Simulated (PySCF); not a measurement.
# Finite-field polarisability of O⁺ (oxygen, charge +1)

[He] 2s2 2p3, high-spin 4S determinant. Calculation: PySCF 2.14, in dyall-av3z (15s9p3d2f, 71 functions); scalar relativity by spin-free X2C-1e. Frozen: 1s2. Energy changes in a uniform field (μhartree):

| axis | F (au) | HF | MP2 | CCSD | CCSD(T) |
| --- | --- | --- | --- | --- | --- |
| x | 0.0087 | -99.353 | -95.992 | -96.223 | -96.333 |
| x | 0.0174 | -397.441 | -384.021 | -384.942 | -385.383 |

Q: Derive α along x at CCSD(T) from the two fields.

A: With ΔE = −αF²/2 − γF⁴/24, α = −(16 ΔE(F) − ΔE(2F))/(6F²) = 2.545 bohr³.

Q: And the mean polarisability at each level?

A: HF 2.625, MP2 2.536, CCSD 2.542, CCSD(T) 2.545 bohr³.
